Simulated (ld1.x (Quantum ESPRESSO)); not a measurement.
# mendelevium: PAW pseudisation with revPBE, scalar-relativistic reference atom.

ld1.x (Quantum ESPRESSO) 7.5 input, shortened:

```
&input
   title='Md', zed=101., rel=1, dft='REVPBE', iswitch=3,
   config='[Rn] 5f13 6d0 7s2 7p0'
 /
 &inputp
   pseudotype=3, lpaw=.true., tm=.true., lloc=-1, rcloc=2.85,
   nlcc=.true., new_core_ps=.true., rcore=1.10,
   which_augfun='GAUSS', rmatch_augfun=0.85
 /
8
6S  1  0   2.00   0.00  1.75  2.05  0.0
7S  2  0   2.00   0.00  1.75  2.05  0.0
6P  2  1   6.00   0.00  2.10  2.85  0.0
7P  3  1   0.00   0.00  2.10  2.85  0.0
6D  3  2   0.00   0.00  2.35  2.90  0.0
6D  3  2   0.00   1.45  2.35  2.90  0.0
5F  4  3  13.00   0.00  1.00  1.30  0.0
5F  4  3   0.00   3.15  1.00  1.30  0.0
 &test
   configts(1)='5f13 6s2 6p6 6d0 7s2 7p0'
 /
```

All-electron outer shells of the reference configuration (revPBE, scalar-relativistic, ld1.x):

```csv
shell,level (eV),outermost node (bohr),outermost maximum (bohr)
5p,-292.13,0.35,0.60
5d,-141.47,0.37,0.67
6s,-61.99,0.65,1.12
6p,-25.23,0.75,1.38
5f,-5.36,0.36,0.81
7s,-4.01,1.47,3.15
7p,-0.81,1.97,5.07
6d,-0.33,0.89,2.48
```

Q: Estimate the cutoffs (Ry, on a coarse ladder) from which the occupation-weighted sum of valence levels, in a spherical-Bessel basis at the reference potential, stays within 10 and 1 mRy of its value at 400 Ry.

A: 120 Ry and 200 Ry.

Q: What does a ghost test show?

A: No extra level below or beside the all-electron valence levels (s, p, d, f tested).

Q: Is the overlap operator S = 1 + Σ q|β⟩⟨β| positive definite (Bessel basis up to 400 Ry)?

A: Yes: its lowest eigenvalue is 0.07 (p channel).

Q: Which valence shell sets the plane-wave cutoff?

A: 5f: its level needs 120 Ry to come within 1 mRy, against 21 Ry for 7s.

Its largest configuration-test error is +52 meV (5f13 6s2 6p6 6d0 7s0 7p0). Test run stopped at test 3 of 7 (negative rho).

Time and hardware: the calculation behind this took 3.1 s of wall time on one thread (processor not recorded).
